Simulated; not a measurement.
A set of 12 reactions (hydrolysis), with CCSD(T)/CBS values in kJ/mol:

```
                                                             reaction      ΔE
                              `BOCO[SiH3]` + H₂O → `OCO[SiH3]` + `BO`     7.8
                                `CN(C)[SiH]` + H₂O → `O[SiH]` + `CNC`     3.6
                              `B[SiH](N)F` + H₂O → `N[SiH](O)F` + BH₃  -137.6
           `[NH2][GaH][O][SiH3]` + H₂O → `[NH2][GaH][OH]` + `O[SiH3]`    23.4
                    `F[Si](F)(F)[GeH3]` + H₂O → `O[Si](F)(F)F` + GeH₄  -105.8
                    `NC[SiH2]S[SiH3]` + H₂O → `NC[SiH2]O` + `[SiH3]S`   -24.0
`C[O][Ti]([O]C)([O]C)[O]C` + H₂O → `C[O][Ti]([OH])([O]C)[O]C` + CH₃OH    13.7
                                     `S[Si]Br` + H₂O → `O[Si]S` + HBr    14.2
                    `[CH3][AlH][BH]S` + H₂O → `[CH3][AlH][OH]` + `BS`  -165.8
                                  `O=CC[SiH3]` + H₂O → `O=CCO` + SiH₄    80.0
          `CC(C)(C)C[Si](C)(F)F` + H₂O → `CC(C)(C)O` + `C[Si](C)(F)F`    17.4
               `FC[N]1[CH2][AlH]1` + H₂O → `OCF` + `[CH2]1[NH][AlH]1`    33.5
```

Isolated molecules relaxed with PBE0-D4/def2-TZVP; ΔE leaves out vibrations. CBS: MP2 limit from def2 TZ/QZ plus the TZ coupled-cluster correction, frozen cores. This one scheme is used for every species. DFT in def2-TZVPP. For Br, Ga, Ge, Ti outer-core shells are correlated without core-valence functions, which leaves a few kJ/mol of doubt a bond. Scalar relativity is left out up to krypton. One conformer a species, not always the lowest.

Problem. Give the mean, mean absolute and largest difference (level minus CCSD(T)/CBS, kJ/mol) for: PBE-D4, PBE0-D4, ωB97M-V, B2PLYP, PBE, r2SCAN, PBE0, MP2/def2-TZVPP, SCS-MP2/def2-TZVPP, CCSD/def2-TZVPP, MP2/def2-QZVPP, SCS-MP2/def2-QZVPP, MP2/CBS(def2), CCSD/CBS(def2). (Best estimate.)

Solution. Computed: 
```tsv
level	mean	mean absolute	largest
PBE-D4	2.6	9.0	20.4
PBE0-D4	1.0	5.9	11.0
ωB97M-V	-6.1	6.1	-8.2
B2PLYP	-8.5	8.5	-16.1
PBE	-1.9	10.3	19.7
r2SCAN	-6.1	6.1	-16.9
PBE0	-3.1	7.5	-16.7
MP2/def2-TZVPP	-1.7	4.1	-11.1
SCS-MP2/def2-TZVPP	-6.0	6.0	-12.8
CCSD/def2-TZVPP	-5.9	6.0	-10.7
MP2/def2-QZVPP	0.2	4.2	-9.7
SCS-MP2/def2-QZVPP	-4.1	4.1	-11.4
MP2/CBS(def2)	1.8	4.8	-8.4
CCSD/CBS(def2)	-2.4	2.5	-5.1
```

The largest T1 diagnostic in the set is 0.022, for `C[O][Ti]([OH])([O]C)[O]C` (customary mark 0.02).

CCSD(T)/CBS is a level of theory with its own doubt, and the functionals carry their triple-zeta basis error, so these figures describe this set and don't rank the functionals.

Wall times of runs on species here (2 to 23 atoms): PBE-D4/def2-TZVPP single point (37 runs), 0.25 to 13 s each on 2 to 6 threads, plus one NVIDIA H100 GPU for 4 of the runs; wB97M-V/def2-TZVPP single point (37 runs), 0.55 to 24 s each on 2 to 6 threads, plus one NVIDIA H100 GPU for 4 of the runs; MP2/def2-QZVPP single point (26 runs), 4.3 to 50 s each on 2 to 6 threads, plus one NVIDIA H100 GPU for 4 of the runs; PBE0-D4/def2-TZVP vibrational analysis (31 runs), 0.8 s to 3.2 min each on 2 to 4 threads. They ran on various AMD EPYC, Arm Neoverse and Intel Xeon processors (where recorded). Some hosts and some GPUs were shared, so the times are rough. The program was a development build.
